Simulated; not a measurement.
Results of a calculation; reference values are marked as such.
The nuclear charge of neutral hassium is varied continuously with 108 electrons held in [Rn] 5f14 6d6 7s2. Code: a radial shooting solver on a logarithmic mesh with Libxc functionals. Model: scalar-relativistic Kohn-Sham, LDA (Slater exchange, Perdew-Wang correlation), spin-unpolarised, spherical densities, finite nucleus; Fermi nuclear charge, rms radius 5.97 fm (estimated from 0.836 A^(1/3) + 0.57 fm). By the Hellmann-Feynman theorem dE/dZ = E(electron-nucleus)/Z, the electronic potential at the nucleus (averaged over a nucleus of fixed radius). The scalar-relativistic energy here is not variational (the density holds large components alone), so the two differ by a part that grows with Z.

Z,E (hartree),E(electron-nucleus)/Z (hartree),HOMO,e(HOMO) (eV),<r> HOMO (bohr)
107.8,-42294.5871,-1031.29,6d,-3.643,2.144
107.9,-42399.7432,-1033.19,6d,-4.501,2.114
108,-42505.0966,-1035.08,6d,-5.386,2.086
108.1,-42610.6475,-1036.98,6d,-6.297,2.060
108.2,-42716.3963,-1038.88,6d,-7.233,2.035
108.3,-42822.3435,-1040.78,6d,-8.193,2.011
108.4,-42928.4892,-1042.69,6d,-9.175,1.989
108.5,-43034.8340,-1044.60,6d,-10.180,1.967
108.6,-43141.3782,-1046.52,6d,-11.206,1.947
108.7,-43248.1222,-1048.43,6d,-12.252,1.927
108.8,-43355.0663,-1050.35,6d,-13.319,1.908
108.9,-43462.2109,-1052.28,6d,-14.405,1.890
109,-43569.5565,-1054.21,6d,-15.510,1.872

The central difference of E at Z = 108 is -1054.521 hartree, to compare with the third column; the second derivative is -19.8 hartree.

Timing: 13 timed runs behind this took 0.24 to 0.26 s of wall time each (median 0.24 s), on one thread (processor not recorded).
